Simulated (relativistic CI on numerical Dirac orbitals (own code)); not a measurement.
**Slater and spin-orbit integrals, Rn LIX**

Calculated at this level of theory: Dirac-Coulomb-Breit CI, separate exchange-only KLI orbitals for each configuration, model QED, unscaled Slater integrals (own radial code, finite nucleus).

Slater integrals F^k, G^k are unscaled and averaged over j, outside the closed core [Ne]; ζ comes from projecting the Hamiltonian with its Breit term on Σ l·s of the shell.

- 3s2 3p6 3d9 4s: ζ(3d) = 441400, G^2(3d,4s) = 76674 cm⁻¹; <r>(3d) = 0.1447, <r^2>(3d) = 0.02432, <r>(4s) = 0.3112, <r^2>(4s) = 0.1092 (bohr units).
- 3s2 3p6 3d9 4p: ζ(3d) = 441460, F^2(3d,4p) = 232210, G^1(3d,4p) = 74340, G^3(3d,4p) = 75866, ζ(4p) = 1.2339e+06 cm⁻¹; <r>(3d) = 0.1447, <r^2>(3d) = 0.02432, <r>(4p) = 0.3198, <r^2>(4p) = 0.1162 (bohr units).
- 3s2 3p6 3d9 4d: ζ(3d) = 441310, F^2(3d,4d) = 249500, F^4(3d,4d) = 128310, G^0(3d,4d) = 77535, G^2(3d,4d) = 101000, G^4(3d,4d) = 80423, ζ(4d) = 155460 cm⁻¹; <r>(3d) = 0.1448, <r^2>(3d) = 0.02434, <r>(4d) = 0.3145, <r^2>(4d) = 0.1133 (bohr units).

Averages of the first 10 configurations, taken without configuration mixing, which lowers the lowest level and can move excited configurations by several eV; other configurations of the list can lie among them:

| Configuration | Parity | States | Average energy above the lowest level (eV) |
| --- | --- | --- | --- |
| 3s2 3p6 3d10 | even | 1 | 0.3 |
| 3s2 3p6 3d9 4s | even | 20 | 2354.2 |
| 3s2 3p6 3d9 4p | odd | 60 | 2634.9 |
| 3s2 3p6 3d9 4d | even | 100 | 2927.6 |
| 3s2 3p5 3d10 4s | odd | 12 | 3130.2 |
| 3s2 3p6 3d9 4f | odd | 140 | 3150.4 |
| 3s2 3p5 3d10 4p | even | 36 | 3411.2 |
| 3s2 3p6 3d8 4s2 | even | 45 | 4753.9 |
| 3s2 3p5 3d10 4d | odd | 60 | 3703.0 |
| 3s2 3p6 3d8 4s 4p | odd | 540 | 5026.5 |

Run time: the calculation behind this took 0.68 s of wall time on one thread (processor not recorded).
